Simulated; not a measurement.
Results of a calculation; reference values are marked as such.
Initial-state core-level shifts of the neptunium ion Np+ when its valence configuration changes from [Rn] 5f4 6d1 7s1. Level of theory: scalar-relativistic Kohn-Sham, PBE, spin-polarised, spherical densities, finite nucleus; open shells are filled with parallel spins first (spin-orbit coupling, left out, can overturn this in heavy ions); Fermi nuclear charge, rms radius 5.7436 fm (a radial shooting solver on a logarithmic mesh with Libxc functionals). Shifts are changes of the shell-averaged eigenvalues in eV (positive: less bound); the change of the density at the nucleus, which sets a Mossbauer isomer shift, is in e/bohr^3, on a base of 7.466e+06.

| valence | 1s | 3d | 4p | 4f | density at nucleus |
|---|---|---|---|---|---|
| 5f3 6d1 7s1 7p1 | -7.515 | -8.132 | -8.058 | -8.092 | +140.6 |
| 5f3 6d2 7s1 | -4.623 | -5.209 | -5.148 | -5.184 | +116.1 |
| 5f2 6d1 7s1 7p2 | -15.665 | -17.027 | -16.828 | -16.903 | +304.7 |
| 5f5 7s1 | +4.190 | +4.675 | +4.642 | +4.673 | -101.3 |
| 5f4 6d0.5 7s1 7p0.5 | -1.355 | -1.360 | -1.357 | -1.356 | +9.1 |
| 5f3.5 6d1 7s1.5 | -3.031 | -3.321 | -3.289 | -3.305 | +163.0 |
| 5f4 6d1 7p1 | -1.379 | -1.358 | -1.362 | -1.361 | -208.7 |
| 5f4 6d1 7s0.5 7p0.5 | -0.696 | -0.686 | -0.688 | -0.688 | -103.1 |
| 5f3 6d1 7s2 | -6.254 | -6.868 | -6.793 | -6.827 | +348.9 |

Run times: 10 timed runs behind this took 0.28 to 0.33 s of wall time each (median 0.31 s), on one thread (processor not recorded).
